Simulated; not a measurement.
Results of a calculation; reference values are marked as such.
Species: Nd4+. Configuration: [Kr] 4d10 4f2 5s1 5p6 5f1 (not the ground configuration). Level of theory: scalar-relativistic Kohn-Sham, TASK exchange with Perdew-Wang LDA correlation, spin-polarised, spherical densities, finite nucleus; open shells are filled with parallel spins first (spin-orbit coupling, left out, can overturn this in heavy ions); meta-GGA in the generalised Kohn-Sham scheme; Fermi nuclear charge, rms radius 4.9123 fm (a radial shooting solver on a logarithmic mesh with Libxc functionals).

Normalised radial functions P(r) = r R(r), r in bohr:

```
   r/bohr * 4d up, o 4d down, + 5f up (the largest magnitude, 1.32, reaches the edge; | marks zero, & curves that meet)
 0.002081                             &
  0.00282                             &
 0.003821                             &
 0.005179                             &
 0.007019                             &
 0.009437                             &
  0.01279                             &
  0.01733                             &
  0.02349                             +&
  0.03184                             +&
  0.04315                             +  &
  0.05848                             +    &
  0.07925                             +        &
   0.1074                             +            &
   0.1456                             |+              &
   0.1973                             | +          &
   0.2674                             |  +&
   0.3624                  &          |   +
   0.4911     &                       |    +
   0.6656  &                          |    +
    0.902         &                   |  +
    1.213                   &        +|
    1.644                        + &  |
    2.228                    +       &|
    3.019                  +          &
    4.091                  +          &
    5.545                       +     &
    7.515                           + &
    10.18                             &
```

4d up: eigenvalue -181.38 eV, 1 radial node at r = 0.293 bohr, <r> = 0.698 bohr, 90 % of the charge inside 1.05 bohr. 4d down: eigenvalue -178.14 eV, 1 radial node at r = 0.292 bohr, <r> = 0.697 bohr, 90 % of the charge inside 1.04 bohr. 5f up: eigenvalue -17.232 eV, 1 radial node at r = 1.14 bohr, <r> = 3.68 bohr, 90 % of the charge inside 5.36 bohr.

Timing: the run behind this took 0.27 s (wall time) on one thread of Arm Neoverse V2. The host was shared, so the time is rough.
